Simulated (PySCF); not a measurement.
Isomers of C7H9PS, mass 156.016 u with the commonest isotopes. Computed with PBE0-D3(BJ)/def2-SVP geometry optimisation, gas phase in PySCF. One conformer each, none proved a minimum here; rigid rotors.

Task: Order these by rotational constant A, smallest first.
A. `[CH3:1][S:2][c:3]1[cH:4][cH:5][c:6]([CH3:7])[p:8][cH:9]1` with C1–S2–C3–C4 179°
B. `[CH:1]#[C:2][CH2:3][P:4]1(=[S:5])[CH2:6][CH:7]=[CH:8][CH2:9]1` with C2–C3–P4–S5 180°
C. `[CH3:1][CH2:2]/[CH:3]=[P:4]/[c:5]1[cH:6][cH:7][s:8][cH:9]1` with C1–C2–C3–P4 -1°, C3–P4–C5–C6 -146°

Result: B (1612 MHz), A (2961 MHz), C (3969 MHz).

Task: Order these by rotational constant B, largest first.
A. `[CH3:1][CH2:2]/[CH:3]=[P:4]/[c:5]1[cH:6][cH:7][s:8][cH:9]1` with C1–C2–C3–P4 -1°, C3–P4–C5–C6 -146°
B. `[CH3:1][S:2][c:3]1[cH:4][cH:5][c:6]([CH3:7])[p:8][cH:9]1` with C1–S2–C3–C4 179°
C. `[CH:1]#[C:2][CH2:3][P:4]1(=[S:5])[CH2:6][CH:7]=[CH:8][CH2:9]1` with C2–C3–P4–S5 180°

Result: C (1064 MHz), B (678.4 MHz), A (516.6 MHz).

Task: Order these by dipole moment, smallest first.
A. `[CH3:1][S:2][c:3]1[cH:4][cH:5][c:6]([CH3:7])[p:8][cH:9]1` with C1–S2–C3–C4 179°
B. `[CH:1]#[C:2][CH2:3][P:4]1(=[S:5])[CH2:6][CH:7]=[CH:8][CH2:9]1` with C2–C3–P4–S5 180°
C. `[CH3:1][CH2:2]/[CH:3]=[P:4]/[c:5]1[cH:6][cH:7][s:8][cH:9]1` with C1–C2–C3–P4 -1°, C3–P4–C5–C6 -146°

Result: A (0.63 D), C (1.07 D), B (4.17 D).

```json
{"SMILES": "C#CCP1(=S)CC=CC1", "point group": "Cs", "Ia (u·Å²)": "313.42", "Ib (u·Å²)": "474.81", "Ic (u·Å²)": "635.34", "κ": "-0.34", "μa (D)": "4.04", "μb (D)": "1.06", "μc (D)": "0.00"}
{"SMILES": "CC/C=P/c1ccsc1", "point group": "C1", "Ia (u·Å²)": "127.32", "Ib (u·Å²)": "978.31", "Ic (u·Å²)": "1079.15", "κ": "-0.97", "μa (D)": "0.18", "μb (D)": "0.92", "μc (D)": "0.52"}
{"SMILES": "CSc1ccc(C)pc1", "point group": "near Cs", "Ia (u·Å²)": "170.70", "Ib (u·Å²)": "745.00", "Ic (u·Å²)": "909.23", "κ": "-0.90", "μa (D)": "0.58", "μb (D)": "0.23", "μc (D)": "0.02"}
```

Cost: 3 timed runs behind this (PBE0-D3(BJ)/def2-SVP geometry optimisation; inputs of 18 atoms) needed 64 s to 1.7 min of wall time each, on one thread of various AMD EPYC, Arm Neoverse and Intel Xeon processors. The hosts were shared with other jobs.
